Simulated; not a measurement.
Molecule: C7H15, charge 0, multiplicity 2. It need not be the lowest isomer of its formula. SMILES: C([C](CC)CC)C
Coordinates optimised at B3LYP-D3(BJ)/def2-TZVP:
```xyz
22

C     -2.3107    -0.7407     0.5588
C     -0.8174    -1.0665     0.7254
C      0.0925    -0.1014     0.0384
C      0.1223     1.3315     0.4644
C     -0.4883     2.2988    -0.5652
C      1.1081    -0.5943    -0.9387
C      2.3545    -1.1948    -0.2587
H     -2.9303    -1.4624     1.0957
H     -2.5971    -0.7602    -0.4943
H     -2.5427     0.2520     0.9487
H     -0.5956    -1.0917     1.8032
H     -0.6296    -2.0781     0.3549
H     -0.4038     1.4503     1.4162
H      1.1600     1.6415     0.6487
H      0.0231     2.2203    -1.5263
H     -1.5429     2.0745    -0.7315
H     -0.4075     3.3342    -0.2260
H      0.6656    -1.3586    -1.5875
H      1.4275     0.2220    -1.5940
H      2.8467    -0.4534     0.3736
H      2.0827    -2.0435     0.3717
H      3.0780    -1.5421    -0.9999
```
Charge 0, spin multiplicity 2.

Property: atomisation energy (electronic, to ground-state atoms), in kcal/mol. Correlated levels leave the core frozen unless marked. Open shells are spin-unrestricted. No spin-orbit coupling. Non-relativistic. The coupled-cluster limit lacks core correlation, which all-electron functionals hold. CBS(X,Y): correlation extrapolated as X^-3; Hartree-Fock from the larger set. [CCSD(T)-MP2]/basis is that difference in the basis named.

| level | program | atomisation energy (kcal/mol) | minus last row |
|---|---|---|---|
| SVWN5/def2-TZVPD | unnamed code | 2352.0 | 272.8 |
| PBE/def2-TZVPD | unnamed code | 2106.7 | 27.5 |
| r2SCAN/def2-TZVPD | unnamed code | 2083.8 | 4.6 |
| B3LYP-D4/def2-TZVPD | unnamed code + dftd4 | 2082.7 | 3.5 |
| PBE0/STO-3G | unnamed code | 2522.6 | 443.4 |
| PBE0/6-31G* | unnamed code | 2098.5 | 19.3 |
| PBE0-D4/def2-TZVP | unnamed code + dftd4 | 2097.2 | 18.0 |
| PBE0/def2-TZVPD | unnamed code | 2088.1 | 8.9 |
| BHLYP-D4/def2-TZVPD | unnamed code + dftd4 | 2040.8 | -38.4 |
| HSE06-D3(BJ)/def2-TZVPD | unnamed code + dftd3 | 2097.5 | 18.3 |
| HSE06/def2-TZVPD | unnamed code | 2089.9 | 10.7 |
| CAM-B3LYP-D3(BJ)/def2-TZVPD | unnamed code + dftd3 | 2090.0 | 10.8 |
| B2PLYP-D4/def2-TZVPD | unnamed code + dftd4 | 2060.9 | -18.3 |
| PBE-QIDH/def2-TZVPD | unnamed code | 2072.3 | -6.9 |
| MP2/6-31G | unnamed code | 1822.4 | -256.8 |
| MP2/6-31G* | unnamed code | 1923.9 | -155.3 |
| RI-MP2/cc-pVTZ | unnamed code | 2050.5 | -28.7 |
| SCS-MP2/STO-3G | unnamed code | 2183.3 | 104.1 |
| SCS-MP2/6-31G* | unnamed code | 1910.4 | -168.8 |
| CCSD/STO-3G | unnamed code | 2196.5 | 117.3 |
| RI-MP2/CBS(cc-pVTZ,cc-pVQZ)+[CCSD(T)-MP2]/cc-pVTZ | unnamed code | 2079.2 | 0.0 |
